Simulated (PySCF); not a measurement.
## A computed series M(NC)3

Computed with PySCF 2.14.0, PBE0, def2-SVP on the ligands, density fitting, scalar-relativistic core potentials, no spin-orbit coupling, vacuum. Each member is relaxed from one template within its symmetry. Distances are means of the shortest metal–ligand contacts, charges and spins Mulliken's; removal energies are rigid, with the ligand's formal charge and no counterpoise, so too large; for an anion taken off a cation in vacuum most of it is the attraction of opposite charges, and multiply charged cations can part far more cheaply with an electron moved from ligand to metal. lcecp potentials hold a fixed number of 4f electrons in the core, out of states, spins and gaps. Ligands: NC cyanide bound by N.

```tsv
metal	basis on the metal	point group	M–NC (Å)	charge on M (e)	removal of one NC (eV)	strongest infrared band, degenerate modes summed (cm⁻¹)	unstable modes (below −25 cm⁻¹)
La	def2-SVP with ECP46	D3h	2.346	1.39	8.47	–	1 (soft)
Eu	lcecp-1-SVP with ECP52	D3h	2.236	1.40	8.86	2130	0 (lowest -18 cm⁻¹, within noise)
Dy	lcecp-1-SVP with ECP55	D3h	2.198	1.38	9.04	2132	0
Tm	lcecp-1-SVP with ECP58	D3h	2.162	1.37	9.21	2134	0
Tl	def2-SVP with ECP60	D3h	2.078	1.03	9.13	2176	0
```

A further member has point group D3h, M–NC (Å) 2.264, charge on M (e) 1.41, removal of one NC (eV) 8.70, unstable modes (below −25 cm⁻¹) 1 (soft). Which metal is it?

Nd, lcecp-1-SVP with ECP49. Other answers can fit too; this one was computed.

From Nd to Tm the M–NC distance shrinks by 0.10 Å, the lanthanide contraction, and the energy to remove one NC rises by 0.51 eV.

Members with unstable modes aren't minima as they stand: saddle points kept by symmetry or, where the modes are soft, flat surfaces and noise. One start shape was tried for each, so a minimum needn't be the lowest isomer.

Cost: 24 timed runs behind this (inputs of 7 atoms) took 0.8 s to 2.8 min of wall time each (median 22 s), on 2 threads of various Arm Neoverse and Intel Xeon processors. The hosts were shared with other jobs, which can slow a run.
